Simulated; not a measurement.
Saddle point of CH₇FNSi, doublet (SiNH₅ ([NH2][SiH3]) + CH₂F ([CH2][F]) → SiNH₄ ([NH][SiH3]) + CH₃F ([CH3][F]); bonds formed: H1–C4; bonds broken: H1–N2), PBE0-D4/def2-TZVP structure:

```csv
atom,x (Å),y (Å),z (Å)
H1,-0.6846,-0.2130,-0.5192
N2,-0.2773,-1.0727,0.4084
Si3,1.2519,-0.4924,1.0240
C4,-1.0659,0.7345,-1.2713
F5,-0.3954,1.8615,-0.9274
H6,-1.0401,-0.9971,1.0804
H7,2.1815,-0.3687,-0.1257
H8,1.2065,0.8101,1.7474
H9,1.7568,-1.5263,1.9701
H10,-0.7950,0.4102,-2.2777
H11,-2.1383,0.8541,-1.1092
```

Energies are electronic, without zero-point energy. Barriers and step energies count from the start structure reached by relaxing down the imaginary mode; all methods use the PBE0-D4 structures, on which another method's saddle can fall below an end. Program: an electronic-structure code. Basis: def2-TZVPP, with def2-QZVPP for the basis limit. Cores are frozen in the correlated methods; orbitals are unrestricted. B3LYP uses VWN-RPA correlation. Extrapolation: Hartree–Fock as exp(−7.88 √X), correlation as X^−2.97.

```json
{"method": "SPW92", "barrier (kJ/mol)": "?", "step energy (kJ/mol)": "52.8"}
{"method": "PBE-D4", "barrier (kJ/mol)": "51.5", "step energy (kJ/mol)": "38.0"}
{"method": "BLYP-D4", "barrier (kJ/mol)": "55.8", "step energy (kJ/mol)": "31.0"}
{"method": "r2SCAN-D4", "barrier (kJ/mol)": "67.2", "step energy (kJ/mol)": "37.0"}
{"method": "B97M-V", "barrier (kJ/mol)": "?", "step energy (kJ/mol)": "26.2"}
{"method": "PBE0-D4", "barrier (kJ/mol)": "74.1", "step energy (kJ/mol)": "38.5"}
{"method": "B3LYP-D4", "barrier (kJ/mol)": "73.4", "step energy (kJ/mol)": "32.9"}
{"method": "r2SCAN0-D4", "barrier (kJ/mol)": "84.2", "step energy (kJ/mol)": "37.8"}
{"method": "BHLYP-D4", "barrier (kJ/mol)": "96.0", "step energy (kJ/mol)": "29.2"}
{"method": "CAM-B3LYP-D4", "barrier (kJ/mol)": "?", "step energy (kJ/mol)": "38.0"}
{"method": "wB97X-V", "barrier (kJ/mol)": "85.4", "step energy (kJ/mol)": "34.4"}
{"method": "wB97M-V", "barrier (kJ/mol)": "89.7", "step energy (kJ/mol)": "36.5"}
{"method": "B2PLYP", "barrier (kJ/mol)": "86.2", "step energy (kJ/mol)": "37.9"}
{"method": "PBE-QIDH", "barrier (kJ/mol)": "93.5", "step energy (kJ/mol)": "42.2"}
{"method": "RPA on PBE", "barrier (kJ/mol)": "83.9", "step energy (kJ/mol)": "27.5"}
{"method": "HF", "barrier (kJ/mol)": "138.0", "step energy (kJ/mol)": "15.5"}
{"method": "MP2", "barrier (kJ/mol)": "107.1", "step energy (kJ/mol)": "50.0"}
{"method": "CCSD", "barrier (kJ/mol)": "99.3", "step energy (kJ/mol)": "32.8"}
{"method": "CCSD(T)", "barrier (kJ/mol)": "91.0", "step energy (kJ/mol)": "34.8"}
```

(1) Fill in the withheld barriers. (To be estimated.)

No T1 diagnostic of these runs exceeds 0.018. ⟨S²⟩ of the unrestricted Hartree–Fock references: 0.76 to 0.79 (a pure state has 0.75).

Answers

(1) By the calculation: CAM-B3LYP-D4 86.0; B97M-V 71.7; SPW92 34.5 kJ/mol. Each is the energy of the saddle less that of the start structure, by the same method.

For comparison, the barrier by CCSD(T) at an estimated basis limit (MP2 extrapolated from triple and quadruple zeta, plus CCSD(T) − MP2 in triple zeta) is 92.8 kJ/mol.

Radical steps of this kind take place in plasma deposition and etching.

Labels in which every atom is bracketed show which atoms are joined, not bond orders.

For scale, one of the runs: CCSD(T)/def2-TZVPP, 233 basis functions, launched by `dft run in.yaml --threads 8 --pin off --events-out ev --progress --plain --max-ram 19148MiB`. Time: 3.8 min of wall clock on 8 CPU threads of an Arm Neoverse V2; the host was shared. Peak host memory: 11 GiB.
